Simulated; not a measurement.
Several starts with the same atoms were relaxed. SiF2(OH)2. Multiplicity 1 throughout.

Each start was first relaxed at a cheaper level, as named. Atoms are numbered as in the pre-relaxed start A:

```xyz
7

Si    -0.1754     0.0000    -0.3200
O     -0.2792     0.0000     1.2934
H     -1.1382     0.0000     1.7170
O      1.3758     0.0000    -0.7482
H      2.0372     0.0000    -0.0559
F     -0.9102     1.2502    -0.9432
F     -0.9102    -1.2502    -0.9432
```
Charge 0, spin multiplicity 1.

Calculation: frozen-core MP2/def2-TZVP, restricted.

```json
[
 {"": "A", "start": "trigonal monopyramidal, second arrangement of the ligands; pre-relaxed with PBE0/def2-TZVP", "first stationary point": "first-order saddle (Cs; tetrahedral; against the end: another conformation, F–Si–O–H torsions 58/122° against 43/74/84/161°)", "final structure": "same bonds, tetrahedral", "point group": "C1", "ΔE (kcal/mol)": "0.0"},
 {"": "B", "start": "square pyramidal cap, second arrangement of the ligands; pre-relaxed with PBE0/def2-TZVP", "first stationary point": "minimum", "final structure": "same bonds, tetrahedral", "point group": "C1", "ΔE (kcal/mol)": "0.0"},
 {"": "C", "start": "tetrahedral; pre-relaxed with PBE0/def2-TZVP", "first stationary point": "first-order saddle (Cs; tetrahedral; against the end: another conformation, H–O–Si–O torsions 89° against 38/167°)", "final structure": "same bonds, tetrahedral", "point group": "C1", "ΔE (kcal/mol)": "0.0"},
 {"": "D", "start": "square planar, second arrangement of the ligands; pre-relaxed with PBE0/def2-TZVP", "first stationary point": "minimum", "final structure": "same bonds, tetrahedral; against B: another conformation, H–O–Si–O torsions 157° against 38/167°", "point group": "C2", "ΔE (kcal/mol)": "0.3"},
 {"": "E", "start": "square pyramidal cap; pre-relaxed with PBE0/def2-TZVP", "first stationary point": "minimum", "final structure": "same bonds, tetrahedral; against B: another conformation, H–O–Si–O torsions 61° against 38/167°", "point group": "C2", "ΔE (kcal/mol)": "0.4"}
]
```

A symmetric start tends to keep its symmetry and may stop on a saddle point; such points were followed down their imaginary modes. ΔE is the electronic energy of the final structure above the lowest one found. Bonds are judged by distance (1.2 times the sum of covalent radii, 1.32 for bridging hydrogen, 1.5 where pieces are held stiffly; atoms across a flat four-ring of two O, N, S or halogen bridges, and doubly bridged s-block atoms, are not joined). An optimiser finds the nearest stationary point, so a lower structure may exist.
